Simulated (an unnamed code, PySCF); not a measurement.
stibine (H3Sb), singlet, at a GFN2-xTB geometry (all electrons, no relativity). Base run: PySCF with CASSCF(6,4)/STO-3G.

The PySCF input:
```python
from pyscf import gto, scf, mcscf
import numpy

mol = gto.M(
    atom='''
Sb   -0.00092814   -0.00020172    0.05507041
H    -0.85857769   -1.03979226   -0.95475432
H    -0.45042441    1.28241275   -0.93936937
H     1.35633723   -0.23233283   -0.91446716
''',
    basis='sto-3g',
    verbose=4,
)

mf = scf.RHF(mol)
mf.kernel()
mc = mcscf.CASSCF(mf, 4, 6)
mc.fix_spin_(ss=0.0)
mc.kernel()
occ = numpy.linalg.eigvalsh(mc.fcisolver.make_rdm1(mc.ci, mc.ncas, mc.nelecas))[::-1]
ss = mc.fcisolver.spin_square(mc.ci, mc.ncas, mc.nelecas)[0]
print('natural occupations', occ.round(4), ' <S^2>', round(ss, 4))
```

Programs used: unnamed code, PySCF; a row that names a program was run with it.

The base run was repeated with changes; each row names its change, and settings that it needs were set with it.

```csv
change,ΔE vs base (kcal/mol),natural occupations,<S^2> of the state
base,0.000,2.00 2.00 1.97 0.03,0.00
conv_tol = 1e-5,0.012,2.00 2.00 1.97 0.03,0.00
correction = SC-NEVPT2,(withheld),2.00 2.00 1.97 0.03,0.00
fix_spin_ = off,0.000,2.00 2.00 1.97 0.03,0.00
"code = unnamed; correction = SC-NEVPT2, all electrons",-15.39,-,-
"active space = 4 electrons, 3 orbitals",0.031,2.00 1.97 0.03,0.00
solver = newton,-0.006,2.00 2.00 1.97 0.03,0.00
"active space = 8 electrons, 7 orbitals",(withheld),(withheld),0.00
code = unnamed,-0.006,-,-
start = MP2 natural orbitals,-0.006,2.00 2.00 1.97 0.03,0.00
"active space = 2 electrons, 3 orbitals",(withheld),(withheld),0.00
```

Complete the blanks.


- correction = SC-NEVPT2, ΔE vs base (kcal/mol): -14.31
- active space = 8 electrons, 7 orbitals, ΔE vs base (kcal/mol): -25.12
- active space = 8 electrons, 7 orbitals, natural occupations: 1.99 1.97 1.96 1.96 0.04 0.04 0.03
- active space = 2 electrons, 3 orbitals, ΔE vs base (kcal/mol): 7.88
- active space = 2 electrons, 3 orbitals, natural occupations: 1.99 0.01 0.01

The run with 2 electrons in 3 orbitals ended on a higher local solution. The base run correlates essentially one electron pair (1.97, 0.03), which this space could also hold, so the 7.88 kcal/mol reflects the orbitals it settled on rather than the size of the space.

Active orbitals are taken around the Fermi level unless the row says otherwise; CASSCF can end in different local minima, and two programs can end on different orbitals. State-averaged rows give the lowest state.

The unnamed code warned in this series: the state or the total is in doubt.
